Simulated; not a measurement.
Reactions of `N[SiH]([SiH3])O[SiH3]`.

Program: an electronic-structure code. Geometries: PBE0-D4/def2-TZVP. ΔE: electronic, gas phase. CCSD(T)/CBS adds triple-zeta CCSD(T) − MP2 to the extrapolated MP2 energy (def2 sets, frozen cores). This one scheme is used for every species. Double bonds are as drawn, so ΔE can hold a change between cis and trans. Functionals use def2-TZVPP. B3LYP here is the variant with VWN-RPA as its local correlation; programs differ in this. Scalar relativity is left out up to krypton. Each species was taken in one conformer, which may not be the lowest.

| reaction | B3LYP-D4 (kJ/mol) |
| --- | --- |
| `N[SiH]([SiH3])O[SiH3]` + `N/C=C\F` → `N[SiH](N)O[SiH3]` + `F/C=C/[SiH3]` | -130 |
| `N[SiH]([SiH3])O[SiH3]` + `CN[SiH2]F` → `CN([SiH3])[SiH2]F` + `N[SiH2]O[SiH3]` | -52 |
| `N[SiH]([SiH3])O[SiH3]` + `[NH2][Zn][OH]` → `[NH2][Zn][O][SiH3]` + `N[SiH2]O[SiH3]` | -111 |
| `N[SiH]([SiH3])O[SiH3]` → `N[SiH3]` + `[SiH]O[SiH3]` | 207 |
| `N[SiH]([SiH3])O[SiH3]` + `[AlH3]` → `[AlH2][SiH]([SiH3])O[SiH3]` + NH₃ | 64 |
| `N[SiH]([SiH3])O[SiH3]` + `C=N[SiH2]N` → `C=N[SiH](N)[SiH3]` + `N[SiH2]O[SiH3]` | -2 |
| `N[SiH]([SiH3])O[SiH3]` + CH₄ → `C[SiH](N)O[SiH3]` + SiH₄ | -6 |
| `N[SiH]([SiH3])O[SiH3]` → `N[SiH2]O[SiH3]` + `[SiH2]` | 229 |
| `N[SiH]([SiH3])O[SiH3]` + CH₃SH → `CS[SiH](N)[SiH3]` + silanol | 57 |
| `N[SiH]([SiH3])O[SiH3]` + CH₃OH → `CO[SiH](N)O[SiH3]` + SiH₄ | -128 |

(1) Give the CCSD(T)/CBS values in the same order. (An estimate is asked.)

Largest T1 diagnostic: 0.017, for `[NH2][Zn][OH]`.

Results:

(1) The program gave: -144, -58, -116, 211, 63, -3, -11, 229, 53, -130 kJ/mol.

Wall times of runs on species here (3 to 15 atoms): PBE0-D4/def2-TZVPP single point (25 runs), 0.25 to 4.2 s each on 2 to 4 threads, plus one NVIDIA H100 GPU for 5 of the runs; PBE0-D4/def2-TZVP vibrational analysis (18 runs), 0.9 s to 3.2 min each on 2 to 4 threads. They ran on various AMD EPYC, Arm Neoverse and Intel Xeon processors (where recorded). Some hosts and some GPUs were shared, and the program was a development build.
